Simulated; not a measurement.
A nudged elastic band was laid between two geometries of C2H8AlNO (13 atoms, charge 0, multiplicity 1).

Level of theory: RHF/6-31G* in the program.

```yaml
movable_images: 9
climbing_image: yes
spring: 5.0 eV/Å²
optimiser: quadratic models (default)
start_path: straight line
force_threshold: 0.03 eV/Å
iteration_limit: 60
end_points: relaxed
```

Image 0:

```xyz
13
Properties=species:S:1:pos:R:3
C -1.424 0.483 -0.001
N -0.271 -0.223 0.558
C 0.810 -0.734 -0.428
O 0.433 -0.615 -1.753
Al 1.541 0.676 0.723
H -1.087 1.281 -0.644
H -2.000 0.909 0.811
H -2.064 -0.175 -0.579
H -0.573 -0.938 1.192
H 0.997 -1.765 -0.154
H -0.139 -1.328 -2.005
H 2.348 0.198 2.007
H 1.449 2.198 0.288
```

Image 10:

```xyz
13
Properties=species:S:1:pos:R:3
C -1.461 0.233 -0.270
N -0.329 -0.420 0.388
C 1.029 -0.436 -0.359
O 0.934 0.015 -1.662
Al 1.151 0.659 1.264
H -1.793 -0.313 -1.146
H -1.180 1.229 -0.576
H -2.282 0.303 0.433
H -0.593 -1.330 0.714
H 1.379 -1.461 -0.312
H 0.609 -0.669 -2.233
H 1.742 -0.051 2.558
H 0.814 2.208 1.215
```

**Question.** Which bonds break or form, and what moves?

**Answer.** No bond is made or broken. The dihedral H8–C1–N2–Al5 goes from 144 to -95°. The two ends are copies of one structure, up to a mirror image or an exchange of like atoms.

**Question.** Give the energies along the band, and the barrier.

**Answer.** The forces met the threshold. The highest image is number 5 of 0 to 10, 0.123 eV above the ends, which have the same energy within 2 meV. Another band between the same ends (9 images) ends at a top of the same energy, where a vibrational analysis finds 1 clearly imaginary mode.

```json
{"image": "0", "path coordinate (Å)": "0.00", "energy (eV)": "0.000", "dihedral H8–C1–N2–Al5 (°)": "144"}
{"image": "1", "path coordinate (Å)": "0.37", "energy (eV)": "0.010", "dihedral H8–C1–N2–Al5 (°)": "156"}
{"image": "2", "path coordinate (Å)": "0.74", "energy (eV)": "0.040", "dihedral H8–C1–N2–Al5 (°)": "169"}
{"image": "3", "path coordinate (Å)": "1.11", "energy (eV)": "0.078", "dihedral H8–C1–N2–Al5 (°)": "-178"}
{"image": "4", "path coordinate (Å)": "1.49", "energy (eV)": "0.110", "dihedral H8–C1–N2–Al5 (°)": "-165"}
{"image": "5", "path coordinate (Å)": "1.86", "energy (eV)": "0.123", "dihedral H8–C1–N2–Al5 (°)": "-152"}
{"image": "6", "path coordinate (Å)": "2.20", "energy (eV)": "0.111", "dihedral H8–C1–N2–Al5 (°)": "-140"}
{"image": "7", "path coordinate (Å)": "2.54", "energy (eV)": "0.080", "dihedral H8–C1–N2–Al5 (°)": "-129"}
{"image": "8", "path coordinate (Å)": "2.88", "energy (eV)": "0.041", "dihedral H8–C1–N2–Al5 (°)": "-117"}
{"image": "9", "path coordinate (Å)": "3.22", "energy (eV)": "0.011", "dihedral H8–C1–N2–Al5 (°)": "-106"}
{"image": "10", "path coordinate (Å)": "3.56", "energy (eV)": "0.000", "dihedral H8–C1–N2–Al5 (°)": "-95"}
```

**Question.** What is the geometry of the highest image?

**Answer.** 
```xyz
13
Properties=species:S:1:pos:R:3
C -1.478 0.365 -0.118
N -0.315 -0.325 0.464
C 0.948 -0.586 -0.416
O 0.754 -0.314 -1.755
Al 1.356 0.687 1.015
H -1.374 0.447 -1.189
H -1.579 1.361 0.291
H -2.382 -0.190 0.105
H -0.600 -1.155 0.942
H 1.194 -1.628 -0.253
H 0.309 -1.034 -2.183
H 2.037 0.093 2.324
H 1.152 2.243 0.787
```

Time of the run: 3.8 min on 1 thread of Arm Neoverse V2 (shared host), peak memory 0.18 GiB.
